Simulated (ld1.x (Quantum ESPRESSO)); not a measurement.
**Pseudopotential generation for Cr: ultrasoft, PBE, scalar-relativistic.**

The input file (ld1.x (Quantum ESPRESSO) 7.5):

```
&input
   title='Cr', zed=24., rel=1, dft='PBE', iswitch=3,
   config='[Ar] 3d5 4s1 4p0',
   nld=3, rlderiv=3.35, eminld=-2.0, emaxld=5.0, deld=0.02
 /
 &inputp
   pseudotype=3, tm=.true., lloc=-1, rcloc=1.25,
   nlcc=.true., new_core_ps=.true., rcore=1.30,
   which_augfun='PSQ', rmatch_augfun_nc=.true.,
   file_pseudopw='Cr.UPF', file_wfcaegen='ae.wfc', file_wfcncgen='nc.wfc', file_beta='beta', file_chi='chi', file_wfcusgen='us.wfc'
 /
6
4S  1  0   1.00   0.00  1.85  2.60  0.0
4S  1  0   0.00   0.60  1.85  2.60  0.0
4P  2  1   0.00   0.00  2.40  3.10  0.0
4P  2  1   0.00   1.40  2.40  3.10  0.0
3D  3  2   5.00   0.00  1.35  1.45  0.0
3D  3  2   0.00   2.15  1.35  1.45  0.0
 &test
   configts(1)='3d5 4s1 4p0'
 /
```

Command:

```bash
ld1.x < Cr.in > Cr.out
```

The program printed (shortened: banner, matrices, multipoles, cross overlaps and the repeated all-electron block are left out):

```
Program LD1 v.7.5
     --------------------------- All-electron run ----------------------------

     Cr
     scalar relativistic calculation

     atomic number is 24.00
     dft =PBE   lsd =0 sic =0 latt =0  beta=0.20 tr2=1.0E-14
     Exchange-correlation= PBE
                           (   1   4   3   4   0   0   0)
     mesh =1183 r(mesh) =  99.18097 a.u. xmin = -7.00 dx = 0.01250
     1 Ry =  13.60569312 eV, c = 137.03599908

     n l     nl                  e(Ry)          e(Ha)          e(eV)
     1 0     1S 1( 2.00)      -432.2430      -216.1215     -5880.9659
     2 0     2S 1( 2.00)       -49.0343       -24.5172      -667.1462
     2 1     2P 1( 6.00)       -41.2106       -20.6053      -560.6988
     3 0     3S 1( 2.00)        -5.4382        -2.7191       -73.9910
     3 1     3P 1( 6.00)        -3.3400        -1.6700       -45.4429
     3 2     3D 1( 5.00)        -0.2141        -0.1070        -2.9129
     4 0     4S 1( 1.00)        -0.2945        -0.1473        -4.0069
     4 1     4P 1( 0.00)        -0.0727        -0.0363        -0.9885

     final scf error:  2.9E-15 reached in  30 iterations

     Etot =   -2101.058399 Ry,   -1050.529200 Ha,  -28586.355814 eV

     Ekin =    2122.324354 Ry,    1061.162177 Ha,   28875.693865 eV
     Encl =   -5013.937674 Ry,   -2506.968837 Ha,  -68218.097330 eV
     Eh   =     887.776586 Ry,     443.888293 Ha,   12078.815786 eV
     Exc  =     -97.221665 Ry,     -48.610832 Ha,   -1322.768135 eV

     normalization and overlap integrals

     s(1S/1S) =  1.000000  <r> =   0.0636  <r2> =    0.0054  r(max) =   0.0417
     s(2S/2S) =  1.000000  <r> =   0.2931  <r2> =    0.1015  r(max) =   0.2428
     s(2P/2P) =  1.000000  <r> =   0.2598  <r2> =    0.0831  r(max) =   0.1988
     s(3S/3S) =  1.000000  <r> =   0.9019  <r2> =    0.9400  r(max) =   0.7764
     s(3P/3P) =  1.000000  <r> =   0.9660  <r2> =    1.1034  r(max) =   0.7961
     s(3D/3D) =  1.000000  <r> =   1.5165  <r2> =    3.3298  r(max) =   0.8369
     s(4S/4S) =  1.000000  <r> =   3.4357  <r2> =   13.7956  r(max) =   2.7441
     s(4P/4P) =  1.000000  <r> =   5.2574  <r2> =   33.3166  r(max) =   3.9430

     ------------------------ End of All-electron run ------------------------

     --------------------- Generating US pseudopotential ---------------------

      Generating local potential from pseudized AE potential:
      Matching radius rcloc =   1.2500

      Local pseudo, rcloc= 1.249 Estimated cut-off energy=    15.96 Ry

      Computing core charge for nlcc:

       r > 1.31 : true rho core
      Core charge pseudized with two Bessel functions
      Integrated core pseudo-charge :   9.61
      Wfc-us  4S rcutus= 2.578  Estimated cut-off energy=     6.56 Ry
      Wfc-us  4S rcutus= 2.578  Estimated cut-off energy=     8.08 Ry
      Wfc-us  4P rcutus= 3.071  Estimated cut-off energy=     7.67 Ry
      Wfc-us  4P rcutus= 3.071  Estimated cut-off energy=    11.41 Ry
      Wfc-us  3D rcutus= 1.451  Estimated cut-off energy=    54.21 Ry
      Wfc-us  3D rcutus= 1.451  Estimated cut-off energy=    86.26 Ry

     Q pseudized with Bessel functions
     Expected ecutrho=     240.2841 due to l1=  2   l2=  2

     ------------------- End of pseudopotential generation -------------------

     Computing logarithmic derivative in   3.33081
     Computing logarithmic derivative in   3.33081
     Computing the partial wave expansion
     R is outside the sphere for l=    0 j= 0.00
     R is outside the sphere for l=    0 j= 0.00
     R is outside the sphere for l=    1 j= 0.00
     R is outside the sphere for l=    1 j= 0.00
     R is outside the sphere for l=    2 j= 0.00
     R is outside the sphere for l=    2 j= 0.00

     ---------------------- Testing the pseudopotential ----------------------

     Cr
     scalar relativistic calculation

     atomic number is 24.00   valence charge is  6.00
     dft =PBE   lsd =0 sic =0 latt =0  beta=0.20 tr2=1.0E-14
     mesh =1183 r(mesh) =  99.18097 xmin = -7.00 dx = 0.01250

     n l     nl             e AE (Ry)        e PS (Ry)    De AE-PS (Ry)
     3 2     3D   1( 5.00)       -0.21409       -0.21409        0.00000
     1 0     4S   1( 1.00)       -0.29450       -0.29450        0.00000
     2 1     4P   1( 0.00)       -0.07265       -0.07265       -0.00000

     eps = 2.0E-15  iter =  6

     Etot =   -2101.058399 Ry,   -1050.529200 Ha,  -28586.355814 eV
     Etotps =   -36.741519 Ry,     -18.370759 Ha,    -499.893830 eV

     Ekin =      20.568279 Ry,      10.284140 Ha,     279.845697 eV
     Encl =     -65.932124 Ry,     -32.966062 Ha,    -897.052246 eV
     Ehrt =      19.843656 Ry,       9.921828 Ha,     269.986701 eV
     Ecxc =     -24.460834 Ry,     -12.230417 Ha,    -332.806605 eV
     (Ecc =     -16.107521 Ry,      -8.053761 Ha,    -219.153993 eV)
     Epseu=      13.239504 Ry,       6.619752 Ha,     180.132625 eV

     ---------------------- End of pseudopotential test ----------------------
```

Note: ghost state, extra bound levels that the all-electron valence spectrum of the same l lacks: s at -136.1 eV. A true bound ghost makes a file unfit for plane-wave use.

Generation and configuration tests took about 1.5 s on one core of a shared server CPU.

Transferability test of the new file with ld1.x, input:

```
&input
   title='Cr', zed=24., rel=1, dft='PBE', iswitch=2,
   config='[Ar] 3d5 4s1 4p0'
 /
 &test
   file_pseudo='Cr.UPF', nconf=8,
   configts(1)='3d5 4s1 4p0',
   configts(2)='3d5 4s0 4p0',
   configts(3)='3d4 4s0 4p0',
   configts(4)='3d3 4s0 4p0',
   configts(5)='3d5.5 4s0.5 4p0',
   configts(6)='3d5 4s0.5 4p0',
   configts(7)='3d4 4s2 4p0',
   configts(8)='3d2 4s0 4p0'
 /
```

```bash
ld1.x < Cr.test.in > Cr.test.out
```

Pseudopotential blocks of its output, shortened (energy terms left out; the distinct warnings before each block abridged to one line each):

```
     ---------------------- Testing the pseudopotential ----------------------

     n l     nl             e AE (Ry)        e PS (Ry)    De AE-PS (Ry)
     3 2     3D   1( 5.00)       -0.21409       -0.21409        0.00000
     1 0     4S   1( 1.00)       -0.29450       -0.29450        0.00000
     2 1     4P   1( 0.00)       -0.07265       -0.07265       -0.00000

     eps = 2.0E-15  iter =  6

     Etot =   -2101.058399 Ry,   -1050.529200 Ha,  -28586.355814 eV
     Etotps =   -36.741519 Ry,     -18.370759 Ha,    -499.893830 eV

     ---------------------- End of pseudopotential test ----------------------

          ---------------------- Testing the pseudopotential ----------------------

     n l     nl             e AE (Ry)        e PS (Ry)    De AE-PS (Ry)
     3 2     3D   1( 5.00)       -0.72577       -0.72359       -0.00218
     1 0     4S   1( 0.00)       -0.73147       -0.73246        0.00099
     2 1     4P   1( 0.00)       -0.44104       -0.44238        0.00134

     eps = 1.6E-16  iter =  9

     Etot =   -2100.551196 Ry,   -1050.275598 Ha,  -28579.454958 eV
     Etotps =   -36.233728 Ry,     -18.116864 Ha,    -492.984978 eV
     dEtot_ae =       0.507204 Ry
     dEtot_ps =       0.507791 Ry,   Delta E=      -0.000588 Ry

     ---------------------- End of pseudopotential test ----------------------

          ---------------------- Testing the pseudopotential ----------------------

     n l     nl             e AE (Ry)        e PS (Ry)    De AE-PS (Ry)
     3 2     3D   1( 4.00)       -1.67988       -1.70562        0.02574  !
     1 0     4S   1( 0.00)       -1.37009       -1.37321        0.00312
     2 1     4P   1( 0.00)       -0.98872       -0.98875        0.00003

     eps = 3.0E-17  iter =  9

     Etot =   -2099.371357 Ry,   -1049.685678 Ha,  -28563.402430 eV
     Etotps =   -35.046627 Ry,     -17.523313 Ha,    -476.833651 eV
     dEtot_ae =       1.687043 Ry
     dEtot_ps =       1.694892 Ry,   Delta E=      -0.007849 Ry

     ---------------------- End of pseudopotential test ----------------------

          ---------------------- Testing the pseudopotential ----------------------

     n l     nl             e AE (Ry)        e PS (Ry)    De AE-PS (Ry)
     3 2     3D   1( 3.00)       -2.87533       -2.99990        0.12457  !
     1 0     4S   1( 0.00)       -2.13084       -2.15426        0.02342  !
     2 1     4P   1( 0.00)       -1.66504       -1.68071        0.01567  !

     eps = 1.3E-16  iter =  9

     Etot =   -2097.111372 Ry,   -1048.555686 Ha,  -28532.653769 eV
     Etotps =   -32.718507 Ry,     -16.359253 Ha,    -445.157962 eV
     dEtot_ae =       3.947027 Ry
     dEtot_ps =       4.023012 Ry,   Delta E=      -0.075985 Ry

     ---------------------- End of pseudopotential test ----------------------

          ---------------------- Testing the pseudopotential ----------------------

     n l     nl             e AE (Ry)        e PS (Ry)    De AE-PS (Ry)
     3 2     3D   1( 5.50)       -0.14274       -0.14215       -0.00059
     1 0     4S   1( 0.50)       -0.27284       -0.27448        0.00164
     2 1     4P   1( 0.00)       -0.06427       -0.06538        0.00111

     eps = 6.5E-15  iter = 11

     Etot =   -2101.005039 Ry,   -1050.502520 Ha,  -28585.629816 eV
     Etotps =   -36.687465 Ry,     -18.343732 Ha,    -499.158385 eV
     dEtot_ae =       0.053360 Ry
     dEtot_ps =       0.054054 Ry,   Delta E=      -0.000694 Ry

     ---------------------- End of pseudopotential test ----------------------

          ---------------------- Testing the pseudopotential ----------------------

     n l     nl             e AE (Ry)        e PS (Ry)    De AE-PS (Ry)
     3 2     3D   1( 5.00)       -0.45608       -0.45511       -0.00097
     1 0     4S   1( 0.50)       -0.50443       -0.50498        0.00054
     2 1     4P   1( 0.00)       -0.24687       -0.24742        0.00055

     eps = 1.0E-17  iter =  9

     Etot =   -2100.859459 Ry,   -1050.429729 Ha,  -28583.649091 eV
     Etotps =   -36.542417 Ry,     -18.271208 Ha,    -497.184907 eV
     dEtot_ae =       0.198940 Ry
     dEtot_ps =       0.199102 Ry,   Delta E=      -0.000162 Ry

     ---------------------- End of pseudopotential test ----------------------

          ---------------------- Testing the pseudopotential ----------------------

     n l     nl             e AE (Ry)        e PS (Ry)    De AE-PS (Ry)
     3 2     3D   1( 4.00)       -0.44061       -0.45723        0.01662  !
     1 0     4S   1( 2.00)       -0.36103       -0.35989       -0.00114
     2 1     4P   1( 0.00)       -0.10368       -0.10192       -0.00176

     eps = 1.9E-15  iter = 11

     Etot =   -2101.065740 Ry,   -1050.532870 Ha,  -28586.455691 eV
     Etotps =   -36.742092 Ry,     -18.371046 Ha,    -499.901628 eV
     dEtot_ae =      -0.007341 Ry
     dEtot_ps =      -0.000573 Ry,   Delta E=      -0.006768 Ry

     ---------------------- End of pseudopotential test ----------------------

          Warning: n=2, l=1 expected 0 nodes, found 1
     ---------------------- Testing the pseudopotential ----------------------

     n l     nl             e AE (Ry)        e PS (Ry)    De AE-PS (Ry)
     3 2     3D   1( 2.00)       -4.26285       -4.57405        0.31121  !
     1 0     4S   1( 0.00)       -2.99021       -3.06317        0.07296  !
     2 1     4P   1( 0.00)       -2.44832       -2.44832        0.00000

     eps = 9.4E-15  iter =  7

     Etot =   -2093.556959 Ry,   -1046.778479 Ha,  -28484.293517 eV
     Etotps =   -28.953424 Ry,     -14.476712 Ha,    -393.931404 eV
     dEtot_ae =       7.501440 Ry
     dEtot_ps =       7.788095 Ry,   Delta E=      -0.286654 Ry

     ---------------------- End of pseudopotential test ----------------------
```
